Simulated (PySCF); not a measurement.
C₂H₈BNO, SMILES O(C)B(N)C. Atoms are numbered in the order given.

```xyz
13

B      0.0472     0.4799     0.0000
C     -0.6853     1.8814     0.0000
H     -1.3418     1.9677    -0.8826
H     -1.3418     1.9677     0.8826
H      0.0004     2.7436     0.0000
O     -0.7545    -0.6393     0.0000
C     -0.2261    -1.9392     0.0000
H      0.3943    -2.1359    -0.8955
H     -1.0583    -2.6598     0.0000
H      0.3943    -2.1359     0.8955
N      1.4569     0.3744     0.0000
H      1.9698    -0.4979     0.0000
H      2.0532     1.1911     0.0000
```
Charge 0, spin multiplicity 1.

Coordinates come from a B3LYP-D3(BJ)/def2-SVP optimisation. This is a generated structure with no PubChem entry under its InChIKey; it may be hypothetical. Other conformers were not sampled.

The numbers are results of CAM-B3LYP/def2-TZVP (PySCF), not measurements.

ESP charges are fitted to the potential on shells at 1.4 to 2.0 van der Waals radii. Atomic charges (e):

```
atom  meta-Löwdin    IAO  Mulliken  ESP fit  Löwdin
----  -----------  -----  --------  -------  ------
B1           0.34   0.43      0.28     0.94   -0.87
C2          -0.46  -0.58     -0.41    -0.96   -0.26
H3           0.12   0.15      0.13     0.21    0.15
H4           0.12   0.15      0.13     0.21    0.15
H5           0.10   0.13      0.10     0.21    0.13
O6          -0.40  -0.42     -0.31    -0.42    0.32
C7          -0.11      …     -0.22    -0.20   -0.33
H8           0.09      …      0.11     0.09    0.11
H9           0.12      …      0.13     0.13    0.11
H10          0.09      …      0.11     0.09    0.11
N11         -0.50      …     -0.50    -1.12    0.03
H12          0.23      …      0.22     0.40    0.17
H13          0.24      …      0.23     0.41    0.18
```

**Question.** Complete the blanks. (An estimate is asked for; the answer gives what the named calculation found.)

**Answer.** 
- C7, IAO: -0.18
- H8, IAO: 0.12
- H9, IAO: 0.15
- H10, IAO: 0.12
- N11, IAO: -0.61
- H12, IAO: 0.26
- H13, IAO: 0.27

**Question.** Give the Mayer and Wiberg (Löwdin basis) orders of the bonds. (An estimate is asked for; the answer gives what the named calculation found.)

**Answer.** 
```tsv
bond	Mayer	Wiberg
B1–C2	1.02	1.28
C2–H3	0.96	0.86
C2–H4	0.96	0.86
C2–H5	0.97	0.88
B1–O6	1.25	1.77
O6–C7	0.94	1.44
C7–H8	0.97	0.93
C7–H9	0.98	0.94
C7–H10	0.97	0.93
B1–N11	1.29	1.78
N11–H12	0.92	0.90
N11–H13	0.92	0.90
```
